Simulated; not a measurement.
U43+, configuration [Kr] 4d10 4f3.

Method: Dirac Kohn-Sham, relativistic LDA (MacDonald-Vosko exchange, VWN5 correlation), spin-unpolarised, spherical densities, finite nucleus; open shells fill j = l - 1/2 first; Fermi nuclear charge, rms radius 5.8571 fm; computed with a radial shooting solver on a logarithmic mesh with Libxc functionals.

Energy parts (eV):
| part | energy |
|---|---|
| total | -730529.12 |
| kinetic | 895189.24 |
| electron-nucleus | -1791680.72 |
| Hartree | 174676.28 |
| exchange-correlation | -8713.91 |

Orbitals (lengths in bohr, moments of r in powers of bohr; <r^-3> diverges for s and p1/2):
\begin{tabular}{lrrrr}
orbital & occ. & eigenvalue (eV) & <r> & <r^-3> \\ \hline
1s1/2 & 2 & -116583.9 & 0.01373 & - \\
2s1/2 & 2 & -23291.33 & 0.05682 & - \\
2p1/2 & 2 & -22556.02 & 0.04600 & - \\
2p3/2 & 4 & -18788.94 & 0.05616 & 34960 \\
3s1/2 & 2 & -7235.536 & 0.1471 & - \\
3p1/2 & 2 & -6898.984 & 0.1381 & - \\
3p3/2 & 4 & -6019.575 & 0.1559 & 8805 \\
3d3/2 & 4 & -5482.371 & 0.1343 & 1567 \\
3d5/2 & 6 & -5302.400 & 0.1396 & 1210 \\
4s1/2 & 2 & -3035.262 & 0.3058 & - \\
4p1/2 & 2 & -2883.396 & 0.3017 & - \\
4p3/2 & 4 & -2618.496 & 0.3310 & 2728 \\
4d3/2 & 4 & -2377.943 & 0.3202 & 475.5 \\
4d5/2 & 6 & -2325.223 & 0.3283 & 360.7 \\
4f5/2 & 3 & -2027.766 & 0.3008 & 96.74 \\
4f7/2 & 0 & -2012.065 & 0.3044 & 91.18 \\
\end{tabular}

The highest occupied level is 4f5/2 at -2027.8 eV. Summed over all electrons, <r^2> = 2.892 bohr^2, which gives a Langevin (diamagnetic) susceptibility term of -2.29 x 10^-6 cm^3/mol.

Time and hardware: the calculation behind this needed 0.12 s of wall time on one thread (processor not recorded).
